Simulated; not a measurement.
Species: Bk+. Configuration: [Rn] 5f9 7s1. Method: Dirac Kohn-Sham, PBEsol, spin-unpolarised, spherical densities, point nucleus; open shells are shared between the two j in proportion to 2j + 1; computed with a radial shooting solver on a logarithmic mesh with Libxc functionals.

Normalised radial functions P(r) = r R(r) (large component), r in bohr:

```
   r/bohr * 5d5/2 (the largest magnitude, 1.29, reaches the edge; | marks zero)
 0.001843                             *
 0.002163                             *
 0.002538                             *
 0.002979                             *
 0.003468                             *
 0.004069                             *
 0.004775                             *
 0.005604                             *
 0.006576                             *
 0.007717                             *
 0.009056                             *
  0.01063                             *
  0.01237                             *
  0.01452                             |*
  0.01704                             |*
  0.01999                             |*
  0.02346                             | *
  0.02754                             |  *
  0.03231                             |   *
  0.03792                             |    *
  0.04415                             |     *
   0.0518                             |       *
  0.06079                             |         *
  0.07134                             |          *
  0.08372                             |          *
  0.09825                             |         *
   0.1153                             |      *
   0.1353                             |  *
   0.1575                           * |
   0.1848                     *       |
   0.2169                *            |
   0.2545              *              |
   0.2987               *             |
   0.3505                      *      |
   0.4114                             | *
   0.4827                             |            *
    0.562                             |                    *
   0.6595                             |                         *
   0.7739                             |                          *
   0.9082                             |                       *
    1.066                             |                 *
    1.251                             |           *
    1.468                             |      *
    1.722                             |   *
    2.005                             | *
    2.353                             |*
    2.761                             *
     3.24                             *
    3.803                             *
    4.463                             *
    5.237                             *
    6.146                             *
    7.154                             *
    8.396                             *
    9.853                             *
    11.56                             *
```

5d5/2: eigenvalue -122.53 eV, 2 radial nodes at r = 0.148, 0.398 bohr, <r> = 0.802 bohr, 90 % of the charge inside 1.17 bohr.

Time and hardware: the calculation behind this took 0.32 s (wall time) on one thread of Arm Neoverse N1. The host was shared with other jobs, which can slow a run.
